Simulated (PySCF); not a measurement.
These compounds are isomers of formula C₁₁H₇F.

A. `InChI=1S/C11H7F/c1-2-8-6-7-11(12)10-5-3-4-9(8)10/h1,3,5-7H,4H2`
B. SMILES C#Cc1cc(F)cc2c1CC=C2
C. `C#CC#Cc1ccc(C)cc1F`
D. SMILES C#C[C@@H]1[C@H]2C=C[C@]1(C#C)C=C2F
E. SMILES C#C[C@H]1C=Cc2ccc(F)cc21
F. SMILES C1=C(C2=C(C#C)C=CC(F)=C2)C1

Spectrum 1. ¹³C{¹H} NMR (computed): δ 166.4 (C), 157.8 (C), 142.4 (CH), 137.7 (CH), 137.6 (C), 134.3 (CH), 119.7 (CH), 118.1 (C), 90.0 (CH), 86.8 (C), 43.7 (CH2).

Spectrum 2. ¹³C{¹H} NMR (computed): δ 173.2 (C), 142.3 (CH), 138.0 (C), 124.2 (C), 123.5 (CH), 123.2 (C), 121.5 (CH), 121.1 (CH), 93.8 (CH), 87.2 (C), 7.9 (CH2).

Spectrum 3. ¹³C{¹H} NMR (computed): δ 194.4 (C), 160.1 (CH), 149.9 (CH), 121.2 (CH), 88.3 (C), 87.8 (C), 82.5 (CH), 79.1 (CH), 74.7 (CH), 59.6 (CH), 55.4 (C).

Spectrum 4. ¹³C{¹H} NMR (computed): δ 172.0 (C), 153.7 (C), 145.4 (C), 143.9 (CH), 139.9 (CH), 127.3 (CH), 120.3 (CH), 118.4 (CH), 83.8 (C), 77.0 (CH), 43.4 (CH).

Spectrum 5. ¹³C{¹H} NMR (computed): δ 176.7 (C), 148.1 (C), 142.7 (CH), 129.6 (CH), 122.1 (CH), 111.6 (C), 90.3 (C), 81.7 (CH), 73.7 (C), 72.8 (C), 24.3 (CH3).

Spectrum 6. ¹³C{¹H} NMR (computed): δ 172.1 (C), 152.3 (C), 149.2 (C), 145.7 (CH), 139.0 (CH), 123.2 (C), 122.2 (CH), 114.9 (CH), 91.4 (CH), 86.6 (C), 42.6 (CH2).

Single conformer, non-relativistic Hamiltonian, in vacuum, rapidly exchanging positions averaged. PBE0/pcSseg-1 with gauge-including orbitals; GFN2-xTB structure; PySCF 2.14.

Chemical shifts δ = σref − σ; ¹³C against TMS, all at this level. Splittings of carbon signals by F and P are missing where no couplings were computed. Shifts are as computed. Against solution values, carbons near 30 ppm lie about +3 ppm off and those near 130 ppm about +5 ppm. Of 1211 compounds with measured shifts, 218 miss one by over three times the rms of a fit or turn the order of signals round; such compounds aren't used in these exercises.

Q: Match each spectrum to its structure.

A: 1–A, 2–F, 3–D, 4–E, 5–C, 6–B.

- Spectrum 1 (A): 11 ¹³C signals; δC 166.4 is an aromatic carbon bearing fluorine; δC 142.4 is an alkene CH.
- Spectrum 2 (F): 11 ¹³C signals; δC 173.2 is an aromatic carbon bearing fluorine; δC 123.2 is a fully substituted alkene carbon.
- Spectrum 3 (D): 11 ¹³C signals; δC 160.1 is an alkene CH; δC 149.9 is an alkene CH.
- Spectrum 4 (E): 11 ¹³C signals; δC 172.0 is an aromatic carbon bearing fluorine; δC 143.9 is an alkene CH.
- Spectrum 5 (C): 11 ¹³C signals; δC 176.7 is an aromatic carbon bearing fluorine; δC 129.6 is an aromatic CH.
- Spectrum 6 (B): 11 ¹³C signals; δC 172.1 is an aromatic carbon bearing fluorine; δC 145.7 is an alkene CH.

Time and hardware: 6 timed runs behind this (PBE0/pcSseg-1 NMR shielding; inputs of 19 atoms) took 46 to 82 s of wall time each (median 67 s), on one thread of Arm Neoverse V1 (where recorded). Some hosts were shared with other jobs, which can slow a run.
